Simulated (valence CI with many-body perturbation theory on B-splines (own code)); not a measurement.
Ds39+: magnetic and hyperfine properties of the levels

Calculated by configuration interaction combined with many-body perturbation theory (CI+MBPT): three valence electrons over a frozen Dirac-Fock core [Xe] 4f14, a basis of 7 s, 7 p, 8 d, 6 f, 4 g, 1 h functions for each j, with the one-electron correlation potential Σ1, the two-electron term Σ2, the three-electron term Σ3, Breit, model QED; selected CI, second order for the rest, scaled by the run's own slope (own B-spline code, finite nucleus).

No measured spectrum was set against this ion. As an estimate, large intervals hold to a few tenths of a per cent, small ones and those within an open d or f shell to about a per cent. The list stops below the first excitations out of the core.

A/g_I is the dipole constant over the nuclear g factor μ/I (μ in nuclear magnetons, uniformly magnetised nucleus), B/Q the quadrupole constant per barn. Both hold the static response of the core; the bare values leave it out. Large factors of s and p1/2 electrons are usually good to 5 to 10 %; those of open d and f shells near neutrality can be off by tens of per cent, and small factors of p3/2, d and f electrons come from cancelling terms and can be off by a factor of two or in sign, in half-filled shells by more. B is blank for J = 1/2, where it vanishes, and for nearly pure S terms. Energies count from the lowest level.

Levels are named by their leading jj configuration (3d3/2^4 stands for four electrons in 3d with j = 3/2), which in mixed levels can hold well under half, so a name can repeat and another be missing. Letters in brackets count levels of one name in rising energy.

```csv
Level,E (cm⁻¹),g,A/g_I (MHz),A/g_I bare,B/Q (MHz/b),B/Q bare
(5d3/2^3) J=3/2,0,0.753,36600,35900,-30200,-28100
(5d3/2^2 5d5/2) J=5/2 [a],270570,1.063,18100,19800,-16800,-15900
(5d3/2^2 5d5/2) J=3/2,283750,1.162,12900,15600,-3510,-3180
(5d3/2^2 5d5/2) J=1/2,297970,1.788,-25700,-18400,,
(5d3/2^2 5d5/2) J=9/2,298000,1.030,21000,22800,29000,25800
(5d3/2^2 5d5/2) J=7/2,298400,1.036,20400,22000,11800,10400
(5d3/2^2 5d5/2) J=5/2 [b],357760,1.213,9980,13200,48100,43700
(5d3/2 5d5/2^2) J=7/2 [a],563730,1.141,12900,15100,-6740,-6430
(5d3/2 5d5/2^2) J=9/2,577820,1.134,14200,16600,5090,3990
(5d3/2 5d5/2^2) J=3/2 [a],587170,1.104,16700,19100,-26300,-24000
(5d3/2 5d5/2^2) J=1/2,594760,1.541,-14200,-9710,,
(5d3/2 5d5/2^2) J=5/2 [a],595600,1.335,31.2,3430,29500,26900
(5d3/2 5d5/2^2) J=11/2,601950,1.087,17000,19000,56300,51500
(5d3/2 5d5/2^2) J=7/2 [b],621570,1.081,17800,19900,12500,11900
(5d3/2 5d5/2^2) J=5/2 [b],621700,1.078,18600,20800,-10700,-9810
(5d3/2 5d5/2^2) J=3/2 [b],672310,0.856,32600,33300,38200,35100
(5d5/2^3) J=9/2,870770,1.178,10500,12900,2120,2000
(5d5/2^3) J=3/2,901680,1.170,10700,13100,832,777
(5d5/2^3) J=5/2,927320,1.179,10500,12900,1870,1770
```

The calculation behind this took 50 s of wall time on one thread of Intel Xeon at 2.3 GHz. The host was shared, so the time is rough.
